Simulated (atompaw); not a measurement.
Building the PAW (atompaw) potential for molybdenum (Mo) (PBE, scalar-relativistic).

molybdenum, PAW, made with atompaw 4.2.0.5 (PBE, scalar-relativistic). Core [Ar] 3d10 4s2, reference 4p6 4d4 5s2 5p0. Waves: 5s (bound): rc 2.80 bohr; 5s channel at 0.7 Ry: rc 2.80 bohr; 4p (bound): rc 1.50 bohr; 5p (bound, empty): rc 1.90 bohr; 4d (bound): rc 2.80 bohr; 4d channel at 4.85 Ry: rc 2.80 bohr. Local part: bessel scheme, radius 2.00 bohr. Core correction: smooth core density matched at 2.60 bohr. Augmentation charge: besselshape compensation charge, radius 2.80 bohr; PAW radius 2.80 bohr; waves and projectors: custom rrkj gramschmidtortho.

All-electron outer shells of the reference configuration (PBE, scalar-relativistic, ld1.x):

```csv
shell,level (eV),outermost node (bohr),outermost maximum (bohr)
3d,-223.96,–,0.32
4s,-67.10,0.51,0.99
4p,-41.09,0.52,1.06
4d,-5.65,0.53,1.35
5s,-4.88,1.33,2.86
5p,-1.43,1.52,3.81
```

Calculated quality:

- Cutoffs needed: 35 Ry and 60 Ry (the cutoffs (Ry, on a coarse ladder) from which the occupation-weighted sum of valence levels, in a spherical-Bessel basis at the reference potential, stays within 10 and 1 mRy of its value at 400 Ry)
- Ghost test: no extra level below or beside the all-electron valence levels (s, p, d, f tested) (spherical-Bessel basis up to 400 Ry, 20 bohr box)
- Lowest eigenvalue of the overlap operator: 0.12 (p channel)
- Overlap eigenvalues printed by atompaw (projector basis): 0.0823, 0.185, 0.206, 2.24, 12.8, 13.3
- Share of each valence orbital outside the PAW sphere: 5s 66 %, 4p 0 %, 5p 88 %, 4d 13 %

Generation and tests took about 7.9 s on one core of a shared server CPU.
